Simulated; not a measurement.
All-electron atom: Fl in [Rn] 5f14 6d8 7s2 7p2 6f2 (a chosen configuration; the ground configuration is not known). All-electron calculation, scalar-relativistic Kohn-Sham, PBE, spin-unpolarised, spherical densities, point nucleus. Program: a radial shooting solver on a logarithmic mesh with Libxc functionals.

Unscreened Slater integrals over Kohn-Sham orbitals (cm^-1).

| integral | value |
|---|---|
| F0(6f,6f) | 20574 |
| F2(6f,6f) | 9729.8 |
| F4(6f,6f) | 6148.0 |
| F6(6f,6f) | 4443.6 |
| F0(6f,7p) | 28219 |
| F2(6f,7p) | 6813.6 |
| G2(6f,7p) | 4012.8 |
| G4(6f,7p) | 2634.5 |
| F0(6f,7s) | 28812 |
| G3(6f,7s) | 1822.5 |
| F0(6f,6d) | 29053 |
| F2(6f,6d) | 3132.2 |
| F4(6f,6d) | 1176.1 |
| G1(6f,6d) | 1558.2 |
| G3(6f,6d) | 934.82 |
| G5(6f,6d) | 656.05 |
| F0(7p,7p) | 70541 |
| F2(7p,7p) | 38868 |
| F0(7p,7s) | 80252 |
| G1(7p,7s) | 40002 |
| F0(7p,6d) | 85069 |
| F2(7p,6d) | 30795 |
| G1(7p,6d) | 13151 |
| G3(7p,6d) | 10920 |
| F0(7s,7s) | 99033 |
| F0(7s,6d) | 111050 |
| G2(7s,6d) | 37811 |
| F0(6d,6d) | 134600 |
| F2(6d,6d) | 72592 |
| F4(6d,6d) | 49205 |

Derived for the open shells (J is the average intra-shell exchange parameter used in DFT+U). 6d: Racah B = F2/49 - 5 F4/441 = 923.6 cm^-1, C = 35 F4/441 = 3905 cm^-1, C/B = 4.23, F4/F2 = 0.678, J = (F2 + F4)/14 = 8700 cm^-1. 7p: J = F2/5 = 7774 cm^-1. 6f: F4/F2 = 0.632, F6/F2 = 0.457, J = (286 F2 + 195 F4 + 250 F6)/6435 = 791.4 cm^-1.

Time and hardware: the run behind this needed 0.24 s of wall time on one thread (processor not recorded).
